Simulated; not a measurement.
A set of 12 reactions (ligand exchange), with CCSD(T)/CBS values in kJ/mol:

| reaction | ΔE |
| --- | --- |
| `N=CC[SiH2][SiH3]` + `CC(F)S` → `CC(F)S[SiH3]` + `N=CC[SiH3]` | -48.9 |
| `O[SiH2][BH][GeH3]` + `CO[SiH](O)F` → `CO[SiH](F)[O][GeH3]` + `B[SiH2]O` | -33.9 |
| `B[SiH2]OC` + `[SiH3]N[SiH3]` → `BN([SiH3])[SiH3]` + `CO[SiH3]` | -150.8 |
| `CCS[SiH3]` + `N=C(O)[SiH3]` → `N=C([SiH3])O[SiH3]` + `CCS` | -27.8 |
| `BN(C)[SiH2]F` + `F[SiH2][SeH]` → `B[Se][SiH2]F` + `CN[SiH2]F` | 50.4 |
| `[OH][GeH2][O][SiH](O)O` + `[NH2][GeH2][OH]` → `[OH][GeH2][NH][SiH](O)O` + `[OH][GeH2][OH]` | 45.3 |
| `BO[SiH2]B` + `C1N[SiH2]1` → `BN1C[SiH2]1` + `B[SiH2]O` | -1.8 |
| `P[SiH2]Cl` + `C1N[SiH2]1` → `PN1C[SiH2]1` + `[SiH3]Cl` | 26.7 |
| `CC[N](C)[GaH][Cl]` + H₂S → `[SH][GaH][Cl]` + `CCNC` | -39.3 |
| `B[CH]([SiH3])[GeH3]` + `[GeH3][TeH]` → `[GeH3][Te][GeH3]` + `BC[SiH3]` | -65.4 |
| `[CH3][GaH][NH2]` + `NCF` → `[CH3][GaH][NH]CF` + NH₃ | -0.8 |
| `O[SiH2][SiH2][SiH2]F` + `N=C(N)S` → `N=C(S)N[SiH2]F` + `O[SiH2][SiH3]` | -70.3 |

Isolated molecules relaxed with PBE0-D4/def2-TZVP; ΔE leaves out vibrations. CCSD(T)/CBS is the MP2 limit (def2-TZVPP, def2-QZVPP) plus CCSD(T) − MP2 in def2-TZVPP, frozen cores. This one scheme is used for every species. DFT in def2-TZVPP. B3LYP here is the variant with VWN-RPA as its local correlation; programs differ in this. def2 core potentials past Kr. For Ga, Ge, Se, Te outer-core shells are correlated without core-valence functions, which leaves a few kJ/mol of doubt a bond. Scalar relativity is left out up to krypton. One conformer a species, not always the lowest.

Question: Give the mean, mean absolute and largest difference (level minus CCSD(T)/CBS, kJ/mol) for: PBE-D4, B3LYP-D4, ωB97X-V, ωB97M-V, B2PLYP, r2SCAN, B3LYP, HF/def2-TZVPP, MP2/def2-TZVPP, CCSD/def2-TZVPP, CCSD(T)/def2-TZVPP, HF/def2-QZVPP, HF/CBS(def2), MP2/CBS(def2). (Estimate.)

Answer: Computed: 
| level | mean | mean absolute | largest |
| --- | --- | --- | --- |
| PBE-D4 | 4.0 | 8.9 | 20.4 |
| B3LYP-D4 | -1.4 | 3.1 | -7.5 |
| ωB97X-V | -0.2 | 3.0 | -6.9 |
| ωB97M-V | -1.5 | 2.7 | -8.2 |
| B2PLYP | -2.2 | 3.5 | -8.0 |
| r2SCAN | 0.9 | 4.4 | -11.7 |
| B3LYP | -1.0 | 4.9 | -15.4 |
| HF/def2-TZVPP | -6.8 | 13.4 | -31.0 |
| MP2/def2-TZVPP | -3.6 | 4.2 | -9.7 |
| CCSD/def2-TZVPP | -0.7 | 2.7 | -7.2 |
| CCSD(T)/def2-TZVPP | -0.3 | 2.2 | -4.8 |
| HF/def2-QZVPP | -7.1 | 14.2 | -33.4 |
| HF/CBS(def2) | -7.2 | 14.3 | -33.8 |
| MP2/CBS(def2) | -3.3 | 3.8 | -8.5 |

The largest T1 diagnostic in the set is 0.014, for `N=C(O)[SiH3]` (customary mark 0.02).

CCSD(T)/CBS is a level of theory with its own doubt, and the functionals carry their triple-zeta basis error, so these figures describe this set and don't rank the functionals.

Wall times of runs on species here (3 to 15 atoms): PBE-D4/def2-TZVPP single point (46 runs), 0.2 to 15 s each on 2 to 4 threads, plus one NVIDIA H100 GPU for 4 of the runs; wB97X-V/def2-TZVPP single point (46 runs), 0.45 to 17 s each on 2 to 4 threads, plus one NVIDIA H100 GPU for 4 of the runs; MP2/def2-QZVPP single point (40 runs), 5 to 46 s each on 2 to 4 threads, plus one NVIDIA H100 GPU for 4 of the runs; PBE0-D4/def2-TZVP vibrational analysis (34 runs), 2.9 s to 6.6 min each on 2 to 4 threads, plus one NVIDIA H100 GPU for one of the runs. They ran on various AMD EPYC, Arm Neoverse and Intel Xeon processors (where recorded). Some hosts and some GPUs were shared with other jobs. The program was a development build.
